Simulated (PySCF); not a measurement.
## Basis-set dependence of population analyses: `[GeH3][c]1ccco1`

Compound: C₄H₆GeO.
Geometry (PBE0-D3(BJ)/def2-SVP, Å), atoms numbered from 1 in this order:
```xyz
12
C4H6GeO angstrom
Ge     2.110    0.067   -0.084
C      0.188    0.022    0.106
C     -0.640    0.133    1.192
C     -1.977    0.015    0.703
C     -1.862   -0.155   -0.645
O     -0.568   -0.154   -1.011
H      2.531    1.232   -0.997
H      2.620   -1.251   -0.691
H      2.695    0.262    1.323
H     -0.327    0.282    2.224
H     -2.901    0.053    1.276
H     -2.588   -0.287   -1.443
```

PBE0 throughout (PySCF), one geometry, spherical d and f functions. Geometry: PBE0-D3(BJ)/def2-SVP; no solvent, vibrations or thermal averaging. The calculation is non-relativistic, for germanium too. Atoms taken as equivalent share a column and are averaged. The first 7 of 10 kinds of atom are listed.

Mulliken charges (e):

| basis | functions | Ge1 | C2 | C3 | C4 | C5 | O6 | H7/H8/H9 |
| --- | --- | --- | --- | --- | --- | --- | --- | --- |
| STO-3G | 49 | +0.403 | -0.067 | -0.130 | -0.128 | -0.006 | -0.138 | -0.067 |
| 6-31G | 84 | +0.387 | +0.062 | -0.237 | -0.209 | +0.066 | -0.485 | -0.058 |
| 6-31G* | 114 | -0.116 | +0.255 | -0.222 | -0.232 | +0.063 | -0.414 | +0.035 |
| cc-pVDZ | 127 | +0.258 | -0.020 | -0.031 | -0.057 | +0.110 | -0.183 | -0.043 |
| def2-SVP | 132 | +0.333 | -0.004 | -0.076 | -0.072 | +0.121 | -0.244 | -0.058 |
| def2-TZVP | 239 | +0.085 | +0.080 | -0.225 | -0.167 | -0.015 | -0.192 | +0.008 |

IAO charges (e):

```tsv
basis	functions	Ge1	C2	C3	C4	C5	O6	H7/H8/H9
STO-3G	49	+0.676	-0.189	-0.193	-0.202	-0.050	-0.094	-0.124
6-31G	84	+0.434	-0.104	-0.204	-0.220	-0.010	-0.216	-0.066
6-31G*	114	+0.445	-0.089	-0.199	-0.217	+0.016	-0.229	-0.071
cc-pVDZ	127	+0.475	-0.090	-0.204	-0.222	+0.012	-0.223	-0.080
def2-SVP	132	+0.485	-0.091	-0.200	-0.218	+0.016	-0.223	-0.084
def2-TZVP	239	+0.493	-0.091	-0.209	-0.227	+0.013	-0.233	-0.084
```

**Question.** Which scheme is steadiest as the basis changes?

**Answer.** Largest range over the bases for any column: IAO 0.24 e, Mulliken 0.52 e. IAO charges move least and Mulliken charges most, counted in e. Without the minimal STO-3G basis the ranges are IAO 0.06, Mulliken 0.50 e.

**Question.** How much do the charges still move between the two largest bases, def2-SVP and def2-TZVP?

**Answer.** At most, over all atoms: Mulliken 0.248 e, IAO 0.010 e.

**Question.** What do the same runs give for the total energy, the frontier levels and the dipole moment?

**Answer.** 
| basis | energy (Eh) | HOMO (eV) | LUMO (eV) | μ (D) |
| --- | --- | --- | --- | --- |
| STO-3G | -2280.9404 | -4.37 | 3.48 | 0.48 |
| 6-31G | -2307.2643 | -6.64 | 0.19 | 1.13 |
| 6-31G* | -2307.4043 | -6.42 | 0.28 | 0.84 |
| cc-pVDZ | -2307.6797 | -6.55 | 0.09 | 0.73 |
| def2-SVP | -2307.2688 | -6.67 | -0.01 | 0.79 |
| def2-TZVP | -2307.7811 | -6.66 | -0.14 | 0.80 |

The dipole is fixed by the density alone, so its range of 0.65 D shows that the density itself changes with the basis, not only its division among atoms.

Wall times with 12 atoms in the input: PBE0/STO-3G NMR shielding, 4.4 s; PBE0/6-31G NMR shielding, 8.4 s; PBE0/6-31G* NMR shielding, 12 s; PBE0/def2-SVP NMR shielding, 12 s; PBE0/cc-pVDZ NMR shielding, 14 s; PBE0/def2-TZVP NMR shielding, 32 s. They ran on one thread (processor not recorded). This isn't a like-for-like benchmark.
